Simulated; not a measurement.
Consider the substitution at a C–C bond: `CCC(C)CS` + `O[Si]F` → `CO[Si]F` + `CCCCS`.

Computed with an electronic-structure code on PBE0-D4/def2-TZVP structures; ΔE is electronic, products minus reactants. CCSD(T)/CBS adds triple-zeta CCSD(T) − MP2 to the extrapolated MP2 energy (def2 sets, frozen cores). This one scheme is used for every species. Functionals use def2-TZVPP. One conformer a species, not always the lowest.

```json
{"level": "PBE0", "ΔE (kJ/mol)": "49.1"}
{"level": "CCSD/def2-TZVPP", "ΔE (kJ/mol)": "54.3"}
```

**Question.** What does CCSD(T)/CBS give? (Estimate.)

**Answer.** Computed: +58.1 kJ/mol. The listed levels differ from it by -9.0, -3.8 kJ/mol.

Largest T1 diagnostic among the species: 0.015.

From BLYP to BHLYP (50 % exact exchange), in def2-TZVPP and without D4, ΔE moves by +6.8 kJ/mol. Leaving LDA and LC-ωPBE aside and taking each functional with its dispersion term where it has one, the values, not all of them listed here, spread over 12.1 kJ/mol, from BLYP-D4 to PBE-QIDH. LDA lies +13.2 kJ/mol from PBE without D4. The D4 term adds +7.7 kJ/mol with B3LYP and +4.6 kJ/mol with PBE0; it sums over pairs of atoms, weighted by their polarisabilities, and B3LYP, whose exchange is more repulsive, gets the larger term.

B3LYP here is the variant with VWN-RPA as its local correlation; programs differ in this.

CCSD(T)/CBS has its own doubt, a few kJ/mol and more with outer-core shells, so smaller differences from it don't rank the levels.

Wall times of runs on species here (4 to 18 atoms): BLYP-D4/def2-TZVPP single point (4 runs), 0.7 to 3.1 s each on 2 to 4 threads, plus one NVIDIA H100 GPU for one of the runs; PBE0-D4/def2-TZVP vibrational analysis (3 runs), 25 s to 4.7 min each on 2 to 4 threads. They ran on AMD EPYC 7R13 or Arm Neoverse V1 (where recorded). Some hosts and some GPUs were shared with other jobs. The program was a development build.
